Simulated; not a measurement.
`C[S][Al]([CH3])[F]` + `N#CC[SeH]` → `C[Se]CC#N` + `C[S][AlH][F]`  (substitution at a C–Al bond)

Isolated molecules relaxed with PBE0-D4/def2-TZVP; ΔE leaves out vibrations. CCSD(T)/CBS is the MP2 limit (def2-TZVPP, def2-QZVPP) plus CCSD(T) − MP2 in def2-TZVPP, frozen cores. This one scheme is used for every species. Functionals use def2-TZVPP. B3LYP here is the variant with VWN-RPA as its local correlation; programs differ in this. For Se outer-core shells are correlated without core-valence functions, which leaves a few kJ/mol of doubt a bond. Scalar relativity is left out up to krypton. Each species was taken in one conformer, which may not be the lowest.

```csv
level,ΔE (kJ/mol),difference from CCSD(T)/CBS
PBE-D4,35.0,0.3
r2SCAN-D4,38.1,3.4
PBE0-D4,36.0,1.3
B3LYP-D4,35.7,1.0
ωB97X-V,34.1,-0.6
ωB97M-V,37.4,2.7
B2PLYP,35.7,1.0
PBE,36.1,1.4
r2SCAN,38.2,3.5
PBE0,36.9,2.2
B3LYP,37.7,3.0
HF/def2-TZVPP,34.0,-0.7
MP2/def2-TZVPP,32.0,-2.7
SCS-MP2/def2-TZVPP,30.8,-3.9
CCSD/def2-TZVPP,35.5,0.8
CCSD(T)/def2-TZVPP,34.4,-0.3
HF/def2-QZVPP,33.7,-1.0
MP2/def2-QZVPP,32.0,-2.7
SCS-MP2/def2-QZVPP,31.0,-3.7
HF/CBS(def2),33.7,-1.0
MP2/CBS(def2),32.2,-2.5
CCSD/CBS(def2),35.8,1.1
CCSD(T)/CBS,34.7,0
```

Largest T1 diagnostic among the species: 0.012.

CCSD(T)/CBS has its own doubt, a few kJ/mol and more with outer-core shells, so smaller differences from it don't rank the levels.

Wall-clock times of runs on species here (7 to 11 atoms): PBE-D4/def2-TZVPP single point (4 runs), 1.1 to 3.2 s each; PBE0-D4/def2-TZVP vibrational analysis (3 runs), 73 to 93 s each. They ran on 2 to 4 threads of various AMD EPYC and Arm Neoverse processors (where recorded). Some hosts were shared with other jobs. The program was a development build.
